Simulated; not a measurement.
Saddle point of CH7AlO2, singlet (AlH₃O₂ ([OH][AlH][OH]) + CH₄ → CH₅AlO₂ ([CH3][Al]([OH])[OH]) + H₂; bonds formed: Al1–C6, H2–H5; bonds broken: Al1–H2, H5–C6), PBE0-D4/def2-TZVP structure:

Al1  (-0.050, 0.626, -0.030)
H2  (1.692, 0.492, 0.092)
O3  (-0.508, 1.129, -1.583)
O4  (-0.718, 1.163, 1.434)
H5  (1.189, -0.455, 0.054)
C6  (0.088, -1.449, -0.032)
H7  (-0.990, 1.937, -1.746)
H8  (-0.521, 1.991, 1.864)
H9  (0.685, -2.110, 0.600)
H10  (0.060, -1.837, -1.050)
H11  (-0.926, -1.487, 0.398)
(Å)

Energies are electronic, without zero-point energy. Barriers and step energies count from the start structure reached by relaxing down the imaginary mode; all methods use the PBE0-D4 structures, on which another method's saddle can fall below an end. Computed with an electronic-structure code (basis: def2-TZVPP, with def2-QZVPP for the basis limit); correlated methods freeze the cores. B3LYP uses VWN-RPA correlation. Extrapolation: Hartree–Fock as exp(−7.88 √X), correlation as X^−2.97.

```
      method  barrier (kJ/mol)  step energy (kJ/mol)
       SPW92             124.1                  23.9
      PBE-D4             151.4                  23.4
     BLYP-D4                 ?                  25.8
   r2SCAN-D4             154.5                  24.4
      B97M-V             172.8                  40.0
     PBE0-D4             162.8                  26.6
    B3LYP-D4             178.0                  28.6
  r2SCAN0-D4                 ?                  26.7
    BHLYP-D4             194.0                  33.3
CAM-B3LYP-D4             182.2                  30.7
     wB97X-V             182.6                  29.2
     wB97M-V             181.6                  26.1
      B2PLYP             183.8                  28.7
    PBE-QIDH                 ?                  27.3
  RPA on PBE             186.7                  30.3
          HF             239.0                  45.4
         MP2             181.8                  23.7
        CCSD             193.7                  30.8
     CCSD(T)             185.8                  28.0
```

Q: Fill in the withheld barriers. (To be estimated.)

A: Computed: r2SCAN0-D4 165.4; PBE-QIDH 175.1; BLYP-D4 170.6 kJ/mol. Each is the energy of the saddle less that of the start structure, by the same method.

For comparison, the barrier by CCSD(T) at an estimated basis limit (MP2 extrapolated from triple and quadruple zeta, plus CCSD(T) − MP2 in triple zeta) is 181.6 kJ/mol.

The T1 diagnostic stays at or below 0.012.

Labels in which every atom is bracketed show which atoms are joined, not bond orders.

For scale, one of the runs: CCSD(T)/def2-TZVPP, 233 basis functions, launched by `dft run in.yaml --threads 4 --pin off --events-out ev --progress --plain --max-ram 9574MiB`. Time: 74 s of wall clock on 4 CPU threads of an Arm Neoverse V1; the host was shared. Peak host memory: 4.2 GiB.
